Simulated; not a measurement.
Neutral scandium, configuration [Ne] 3s2 3p4 3d1 4s2 5s2 (not the ground configuration). Method: scalar-relativistic Kohn-Sham, LDA (Slater exchange, Perdew-Wang correlation), spin-unpolarised, spherical densities, point nucleus; computed with a radial shooting solver on a logarithmic mesh with Libxc functionals.

Normalised radial functions P(r) = r R(r), r in bohr:

```
   r/bohr * 4s (the largest magnitude, 0.69, reaches the edge; | marks zero)
 0.006602                             | *
 0.007625                             | *
 0.008805                             | *
  0.01017                             |  *
  0.01174                             |  *
  0.01356                             |  *
  0.01566                             |   *
  0.01824                             |   *
  0.02106                             |   *
  0.02432                             |    *
  0.02809                             |    *
  0.03244                             |    *
  0.03746                             |    *
  0.04327                             |    *
  0.04997                             |    *
  0.05771                             |   *
  0.06718                             |  *
  0.07758                             | *
   0.0896                             |*
   0.1035                            *|
   0.1195                          *  |
    0.138                        *    |
   0.1594                       *     |
   0.1841                     *       |
   0.2126                    *        |
   0.2475                    *        |
   0.2858                     *       |
   0.3301                        *    |
   0.3812                           * |
   0.4403                             | *
   0.5084                             |      *
   0.5872                             |          *
   0.6781                             |            *
   0.7832                             |             *
   0.9118                             |           *
    1.053                             |       *
    1.216                             | *
    1.404                       *     |
    1.622               *             |
    1.873        *                    |
    2.163    *                        |
    2.498  *                          |
    2.885   *                         |
    3.359       *                     |
    3.879             *               |
     4.48                  *          |
    5.174                      *      |
    5.975                         *   |
    6.901                           * |
    7.969                            *|
    9.204                             *
    10.63                             *
    12.37                             *
    14.29                             *
     16.5                             *
    19.06                             *
    22.01                             *
```

4s: eigenvalue -12.359 eV, 3 radial nodes at r = 0.0957, 0.410, 1.25 bohr, <r> = 2.80 bohr, 90 % of the charge inside 4.09 bohr.

The calculation behind this took 0.13 s (wall time) on one thread of Arm Neoverse N1. The host was shared, so the time is rough.
